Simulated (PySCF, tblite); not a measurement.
Isomers of C8H13FO, one GFN2-xTB conformer each. Single-point energies are computed at PBE0/pcSseg-1 (PySCF, gas phase, no added dispersion term), electronic only.

| SMILES | GFN2-xTB relative energy (kcal/mol) |
| --- | --- |
| C/C=C(/C(=O)F)C(C)(C)C | 5.5 |
| CO[C@@]1(F)CC=CCCC1 | 0.0 |

Conformers: `[CH3:1]/[CH:2]=[C:3](/[C:4](=[O:5])[F:6])[C:7]([CH3:8])([CH3:9])[CH3:10]` with C2–C3–C4–O5 156°; `[CH3:1][O:2][C@@:3]1([F:4])[CH2:5][CH:6]=[CH:7][CH2:8][CH2:9][CH2:10]1` with C1–O2–C3–F4 -64°, O2–C3–C5–C6 48°, C3–C5–C6–C7 62°, C6–C7–C8–C9 -62°, C7–C8–C9–C10 79°.

Task: What does PBE0/pcSseg-1 give for the same structures?

Result: 
```
                SMILES  PBE0/pcSseg-1 E (Eh)  PBE0/pcSseg-1 (kcal/mol)  GFN2-xTB (kcal/mol)  point group
C/C=C(/C(=O)F)C(C)(C)C            -487.13337                       0.0                  5.5           C1
   CO[C@@]1(F)CC=CCCC1            -487.11926                       8.9                  0.0           C1
```

GFN2-xTB puts CO[C@@]1(F)CC=CCCC1 lowest instead. As drawn, the lower has a C=O bond and a quaternary carbon, which the higher lacks.

Task: Which frontier levels, dipoles and rotational constants go with these structures?

Result: 
```csv
SMILES,"HOMO (eV, PBE0/pcSseg-1)",LUMO (eV),dipole (D),"A, B, C (MHz)"
C/C=C(/C(=O)F)C(C)(C)C,-7.85,-1.52,3.93,"1516, 1238, 818.7"
CO[C@@]1(F)CC=CCCC1,-7.10,0.22,1.55,"1975, 1157, 983.4"
```

Task: What happens when harmonic zero-point energies from GFN2-xTB frequencies are added?

Result: 
| SMILES | ZPE (kcal/mol) | electronic (kcal/mol) | with ZPE (kcal/mol) |
| --- | --- | --- | --- |
| C/C=C(/C(=O)F)C(C)(C)C | 120.8 | 0.0 | 0.0 |
| CO[C@@]1(F)CC=CCCC1 | 122.2 | 8.9 | 10.3 |

The zero-point energies span 1.4 kcal/mol. The order is unchanged.

Wall time of the runs with 23 atoms in the input, where recorded: PBE0/pcSseg-1 NMR shielding in PySCF (2 runs), 2.3 to 2.9 min each. They ran on one thread of Intel Xeon at 2.5 GHz (where recorded). The times give a sense of scale. Some hosts were shared with other jobs.
